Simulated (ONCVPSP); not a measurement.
**Before and after: ONCV potential for No**

```json
{
 "Element": "nobelium",
 "Generator": "ONCVPSP 4.0.1",
 "Type": "optimised norm-conserving Vanderbilt (ONCV)",
 "Functional": "PBE",
 "Relativity": "fully relativistic",
 "Frozen core": "[Xe] 4f14 5d10",
 "Valence charge": "24",
 "Reference configuration": "5f14 6s2 6p6 7s2",
 "Partial waves": "6s+7s: rc 1.80 bohr, ncon 3, nbas 6, qcut 7.3 1/bohr, 2 projectors; 6p: rc 2.35 bohr, ncon 4, nbas 8, qcut 6.6 1/bohr, 3 projectors, debl 1.5 Ha; d scattering state at 0.14 Ha: rc 2.10 bohr, ncon 3, nbas 6, qcut 5.3 1/bohr, 2 projectors, debl 0.4 Ha; 5f: rc 1.50 bohr, ncon 4, nbas 8, qcut 11.8 1/bohr, 3 projectors, debl 2.2 Ha",
 "Local potential": "polynomial inside 1.40 bohr (lpopt 5, dvloc0 1 Ha)",
 "Core correction": "none"
}
```

Open shells are filled in proportion to 2j + 1.

In the d channel the program set the typed energies aside and used 0.050, 0.450 Ha (j = l + 1/2; the other j can differ).

All-electron outer shells of the reference configuration (PBE, scalar-relativistic, ld1.x):

```tsv
shell	level (eV)	outermost node (bohr)	outermost maximum (bohr)
6s	-64.01	0.64	1.09
6p	-25.60	0.73	1.35
5f	-5.78	0.36	0.79
7s	-4.13	1.45	3.12
```

Change: all radii scaled by about 1.07 (s 1.94, p 2.52, d 2.26, f 1.60 bohr); local potential polynomial inside 1.50 bohr (lpopt 5, dvloc0 1 Ha).

Cutoffs: the cutoffs (Ha) at which the residual kinetic energy of the hardest occupied pseudo-wave falls to 1 and 0.1 mHa per electron; they do not see the model core or the augmentation charge, which bear on the density cutoff. Errors are all-electron minus pseudo energies relative to the spin-unpolarised reference configuration.

Task: What does the change do?

Result: The potential gets neither clearly harder nor softer (56 Ha and 62 Ha → 53 Ha and 59 Ha); of the 3 tests that both files solve, the error grows in 2 and shrinks in 0 by more than 15 % and 0.3 meV (median size 2.1 → 2.6 meV); neither file shows a bound ghost.

```csv
quantity,base,changed
"cutoff, loose",56 Ha,53 Ha
"cutoff, tight",62 Ha,59 Ha
loose cutoff by channel,"s 19 Ha, p 11 Ha, f 56 Ha","s 17 Ha, p 11 Ha, f 53 Ha"
bound ghosts,none,none
GHOST(+) flags under 300 eV,"s at 91.2 eV, p3/2 at 260.7 eV",s at 129.2 eV
tests with a reliable result,3 of 4,3 of 4
"error for 5f14 6s2 6p6 7s1, meV [ΔE 6.91 eV]",+0.8,+0.9
"error for 5f14 6s2 6p6 7s0, meV [ΔE 19.87 eV]",+2.1,+2.6
"error for 5f13 6s2 6p6 7s0, meV [ΔE 48.20 eV]",+35,+51
```

Of two timed runs behind this, the shorter took 17 s of wall time and the longer 18 s, on one thread (processor not recorded).
